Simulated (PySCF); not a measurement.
tungsten atom (W), quintet (core potentials on W).

The PySCF input:
```python
from pyscf import gto, scf, dft

mol = gto.M(
    atom='''
W     0.00000000    0.00000000    0.00000000
''',
    basis='def2-sv(p)',
    ecp={'W': 'def2-sv(p)'},
    spin=4,
    verbose=3,
)

mf = dft.UKS(mol)
mf.xc = 'x3lyp'
mf.kernel()
mf.analyze()
```

Q: What does this run give for <S^2>?

A: 
```yaml
"<S^2>": 6.007
```

This value belongs to the state on which the SCF converged, which isn't shown to be the lowest.
